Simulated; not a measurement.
```yaml
crystal:
  periodic: [false, false, false]
  atoms:
    - {symbol: Sn, position_ang: [-2.171866, 0.592998, 0.329637]}
    - {symbol: Sn, position_ang: [-0.039339, -0.624282, -1.670847]}
    - {symbol: Sn, position_ang: [-0.465583, -1.648741, 1.493780]}
    - {symbol: Sn, position_ang: [0.374155, 2.241853, 0.012951]}
    - {symbol: Cl, position_ang: [0.103792, -3.161859, -0.536001]}
    - {symbol: Cl, position_ang: [-0.719806, 1.107838, 2.495142]}
    - {symbol: Cl, position_ang: [1.179544, 1.760542, -2.409131]}
    - {symbol: Cl, position_ang: [1.739113, -0.268350, 0.284460]}
basis:
  gaussian: {orbitals: def2-TZVP, initial_orbitals: start.molden}
hamiltonian: {xc: {name: wB97M-V}}
scf: {omitted_lower_state_checks: [starts]}
output: {orbitals: {seedname: orbitals}}
```

The file start.molden holds the orbitals of an earlier run on this structure, at another level or in another basis.

```sh
$ dft run in.yaml --threads 4 --pin off --events-out ev --progress --plain --max-ram 4787MiB
```

(1) Does this run fit into the memory that it is given?

Answers

(1) No. It has 348 basis functions, and the program plans for 6 GiB where 5 GiB are given.

The wB97M-V/def2-TZVP single point behind this (8 atoms in its input) lasted 12 s of wall time on 4 threads of Arm Neoverse N1. The host was shared, so the time is rough. The program was a development build.
